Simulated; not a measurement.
Born–Oppenheimer molecular dynamics of CH5F3SSi (11 atoms, charge 0, multiplicity 1). It starts from a rough guess of a transition structure, not a stationary point.

Level of theory: UKS B3LYP-D4/STO-3G.

```
ensemble                      : NVE (velocity Verlet)
time step                     : 0.5 fs
steps asked                   : 150
starting velocities drawn for : 300 K
seed                          : 326267
```

Frames 5 fs apart, positions in Å, forces in eV/Å.

Velocities at 10 fs (Å/ps):

```
Si 1.32 3.61 0.51
C 1.49 2.34 5.18
F -3.53 2.00 -7.94
F 2.45 -1.00 -8.04
F -2.28 -5.01 3.54
H -34.06 31.73 24.30
S 2.23 -3.51 3.03
H -3.82 3.72 -14.08
H -8.84 25.71 17.12
H -9.58 4.42 23.37
H -5.79 -6.88 11.59
```

```xyz
11
Properties=species:S:1:pos:R:3:forces:R:3 time_fs=10 energy_less_start_eV=-0.185 T=459
Si -0.605 -0.105 -0.844 3.13 -0.87 0.13
C 0.710 -0.714 0.880 -1.02 -0.36 -1.52
F -1.661 0.399 -1.935 -1.57 1.01 -0.81
F 0.734 0.160 -1.848 -0.93 -0.28 1.10
F -1.208 -1.625 -0.747 -0.03 -0.18 0.16
H -0.046 0.846 0.985 0.72 -0.38 0.99
S -0.942 1.874 0.657 -1.15 0.06 0.10
H 0.121 -1.437 1.450 -0.34 -0.03 0.20
H 1.545 -0.439 1.531 0.01 1.04 0.10
H 1.196 -1.321 0.111 0.53 -0.48 -0.02
H 0.007 2.581 0.040 0.66 0.47 -0.43
11
Properties=species:S:1:pos:R:3:forces:R:3 time_fs=15 energy_less_start_eV=-0.475 T=707
Si -0.586 -0.093 -0.842 2.20 -2.05 -0.38
C 0.706 -0.702 0.892 -0.91 -0.90 -2.02
F -1.685 0.415 -1.976 -0.16 0.39 0.67
F 0.739 0.153 -1.881 -1.08 -0.23 1.14
F -1.219 -1.649 -0.729 0.30 1.04 -0.16
H -0.078 0.924 1.234 0.17 0.46 0.16
S -0.937 1.860 0.672 -0.24 0.93 -0.25
H 0.060 -1.421 1.436 0.28 0.53 0.32
H 1.455 -0.230 1.585 -0.65 -0.12 -0.63
H 1.260 -1.374 0.191 0.37 0.42 0.72
H 0.061 2.593 0.057 -0.28 -0.46 0.43
11
Properties=species:S:1:pos:R:3:forces:R:3 time_fs=20 energy_less_start_eV=-0.930 T=1099
Si -0.548 -0.098 -0.842 0.78 -2.88 -0.38
C 0.683 -0.704 0.865 -0.82 0.21 -2.08
F -1.713 0.435 -2.010 1.10 -0.11 1.92
F 0.732 0.144 -1.900 -0.62 -0.11 0.72
F -1.226 -1.659 -0.713 0.39 1.56 -0.48
H -0.078 1.108 1.517 -0.96 1.21 -0.60
S -0.936 1.851 0.687 0.06 0.08 0.84
H 0.035 -1.317 1.500 -0.03 -0.09 0.12
H 1.248 -0.008 1.520 -0.05 0.00 -0.35
H 1.420 -1.375 0.389 -0.02 0.04 0.26
H 0.096 2.542 0.136 0.16 0.08 0.03
11
Properties=species:S:1:pos:R:3:forces:R:3 time_fs=25 energy_less_start_eV=-1.094 T=1239
Si -0.503 -0.128 -0.846 -0.88 -2.96 -0.43
C 0.645 -0.703 0.800 0.30 0.98 0.33
F -1.727 0.454 -2.020 1.84 -0.41 2.57
F 0.717 0.133 -1.910 0.22 0.05 0.01
F -1.229 -1.651 -0.703 0.13 1.24 -0.73
H -0.211 1.493 1.766 0.17 -0.42 0.81
S -0.937 1.846 0.704 -0.85 1.38 -0.68
H 0.022 -1.208 1.574 0.00 -0.06 -0.72
H 1.018 0.187 1.356 0.25 -0.38 -0.43
H 1.563 -1.343 0.662 -1.06 0.39 -0.52
H 0.156 2.501 0.227 -0.13 0.19 -0.23
11
Properties=species:S:1:pos:R:3:forces:R:3 time_fs=30 energy_less_start_eV=-0.878 T=1054
Si -0.466 -0.182 -0.854 -1.89 -1.68 -0.89
C 0.609 -0.680 0.738 -0.23 1.81 0.49
F -1.718 0.468 -1.998 2.06 -0.60 2.71
F 0.705 0.122 -1.920 0.93 0.13 -0.64
F -1.231 -1.629 -0.702 -0.57 -0.12 -0.84
H -0.366 1.807 2.063 -1.10 -0.17 -2.27
S -0.942 1.850 0.721 0.75 1.44 2.00
H -0.015 -1.123 1.518 -0.59 -0.08 -0.07
H 0.854 0.312 1.117 0.77 -0.20 0.60
H 1.527 -1.259 0.795 0.38 -0.40 -1.14
H 0.190 2.499 0.272 -0.51 -0.14 0.04
11
Properties=species:S:1:pos:R:3:forces:R:3 time_fs=35 energy_less_start_eV=-1.120 T=1263
Si -0.444 -0.250 -0.869 -1.48 1.03 -1.94
C 0.571 -0.625 0.687 0.88 0.67 0.81
F -1.683 0.475 -1.942 1.82 -0.63 2.46
F 0.704 0.114 -1.937 1.06 -0.03 -0.78
F -1.240 -1.609 -0.712 -1.52 -2.19 -0.66
H -0.711 2.088 2.005 0.73 0.23 2.12
S -0.945 1.864 0.747 -2.24 0.53 -2.32
H -0.145 -1.044 1.420 0.53 0.16 -0.01
H 0.858 0.377 1.005 0.51 -0.33 0.89
H 1.507 -1.236 0.683 -0.90 0.05 -0.58
H 0.150 2.494 0.314 0.62 0.49 0.02
11
Properties=species:S:1:pos:R:3:forces:R:3 time_fs=40 energy_less_start_eV=-1.458 T=1553
Si -0.433 -0.309 -0.901 -0.30 3.01 -2.10
C 0.547 -0.552 0.650 0.77 0.67 0.53
F -1.626 0.474 -1.855 0.86 -0.15 1.63
F 0.716 0.104 -1.964 0.87 -0.37 -0.65
F -1.268 -1.615 -0.730 -1.72 -3.22 -0.32
H -0.958 2.369 2.127 0.30 -0.71 -2.09
S -0.961 1.885 0.765 -0.52 2.32 1.59
H -0.188 -0.952 1.346 0.38 -0.42 0.63
H 0.978 0.362 1.077 0.06 -0.37 -0.05
H 1.365 -1.245 0.444 0.00 -0.50 0.28
H 0.185 2.565 0.379 -0.70 -0.27 0.55
11
Properties=species:S:1:pos:R:3:forces:R:3 time_fs=45 energy_less_start_eV=-1.684 T=1747
Si -0.426 -0.345 -0.950 0.60 1.36 -0.34
C 0.538 -0.472 0.625 0.37 -2.40 0.54
F -1.559 0.472 -1.748 -1.20 1.25 0.02
F 0.739 0.090 -2.000 0.74 -0.66 -0.56
F -1.316 -1.660 -0.752 -0.43 -1.86 -0.26
H -1.132 2.537 1.945 -0.28 0.65 1.31
S -0.982 1.920 0.791 -1.16 0.25 -0.76
H -0.130 -0.927 1.381 0.24 0.17 -0.14
H 1.131 0.280 1.148 0.16 0.23 -0.67
H 1.183 -1.325 0.267 0.24 0.65 1.08
H 0.130 2.612 0.545 0.71 0.38 -0.22
11
Properties=species:S:1:pos:R:3:forces:R:3 time_fs=50 energy_less_start_eV=-1.582 T=1660
Si -0.413 -0.371 -1.001 2.00 -2.13 1.89
C 0.537 -0.431 0.611 0.77 -1.88 0.32
F -1.509 0.487 -1.641 -3.51 3.09 -1.42
F 0.772 0.067 -2.042 0.41 -0.81 -0.43
F -1.369 -1.727 -0.778 1.08 0.17 -0.54
H -1.361 2.788 1.898 0.06 -0.84 -1.03
S -1.010 1.961 0.815 -0.03 2.37 1.52
H -0.042 -0.876 1.420 -0.60 0.48 0.30
H 1.295 0.233 1.063 -0.59 0.41 -0.76
H 1.099 -1.322 0.300 0.94 -0.31 0.26
H 0.155 2.696 0.685 -0.54 -0.56 -0.10
11
Properties=species:S:1:pos:R:3:forces:R:3 time_fs=55 energy_less_start_eV=-2.014 T=2030
Si -0.385 -0.413 -1.037 0.88 -2.86 1.79
C 0.551 -0.432 0.602 1.12 -2.24 -0.09
F -1.498 0.538 -1.550 -2.52 2.40 -0.89
F 0.809 0.035 -2.090 -0.16 -0.90 -0.16
F -1.409 -1.794 -0.810 1.89 1.37 -0.84
H -1.584 2.918 1.738 0.27 -0.33 -0.44
S -1.040 2.016 0.847 -1.01 0.72 0.72
H -0.049 -0.704 1.495 0.22 0.63 -0.43
H 1.342 0.297 0.821 -0.68 0.61 0.01
H 1.184 -1.347 0.426 -0.44 0.31 0.30
H 0.116 2.696 0.797 0.44 0.30 0.05
11
Properties=species:S:1:pos:R:3:forces:R:3 time_fs=60 energy_less_start_eV=-2.325 T=2297
Si -0.350 -0.477 -1.059 -1.88 -0.87 0.58
C 0.586 -0.467 0.591 0.16 1.36 -0.59
F -1.518 0.617 -1.469 0.50 -0.34 0.15
F 0.845 -0.009 -2.139 -0.82 -1.03 0.27
F -1.426 -1.843 -0.854 2.06 1.67 -1.01
H -1.794 3.031 1.500 0.13 0.60 0.21
S -1.074 2.075 0.883 0.16 -0.24 -0.12
H -0.037 -0.415 1.498 0.09 -0.25 -0.34
H 1.224 0.454 0.568 -0.18 -0.92 0.30
H 1.228 -1.348 0.607 0.26 -0.18 0.30
H 0.123 2.737 0.924 -0.49 0.20 0.24
11
Properties=species:S:1:pos:R:3:forces:R:3 time_fs=65 energy_less_start_eV=-1.905 T=1937
Si -0.331 -0.549 -1.075 -2.66 1.12 -0.07
C 0.624 -0.486 0.571 -0.80 0.64 -0.12
F -1.533 0.693 -1.388 2.25 -2.34 0.41
F 0.870 -0.067 -2.186 -1.43 -1.18 0.70
F -1.417 -1.873 -0.909 1.71 1.28 -0.98
H -1.941 3.230 1.315 1.32 -1.35 -0.50
S -1.109 2.135 0.918 -1.12 1.70 0.76
H -0.007 -0.175 1.419 -0.29 -0.91 -0.08
H 1.109 0.466 0.378 1.71 -0.03 0.28
H 1.294 -1.337 0.855 -0.41 0.96 -0.50
H 0.051 2.833 1.099 -0.29 0.11 0.10
```

Of the whole run (75 fs, mean temperature of the second half 1873 K): The conserved energy stayed within 0.23 meV per atom of its start (net change 0.062 meV per atom), so the integration is sound. The kinetic energy rose, since the run started high on the potential surface and went downhill. It ends in pieces (CH3F3Si + H2S), so much of that is their flight and rotation, not heat. A run of 0.075 ps of so small a system gives no equilibrium averages. The orbitals were unrestricted but ended closed-shell. Limits of this set-up: minimal basis.

Run time: 10 min on 1 thread of Arm Neoverse V2, on a shared host, peak memory 0.17 GiB.
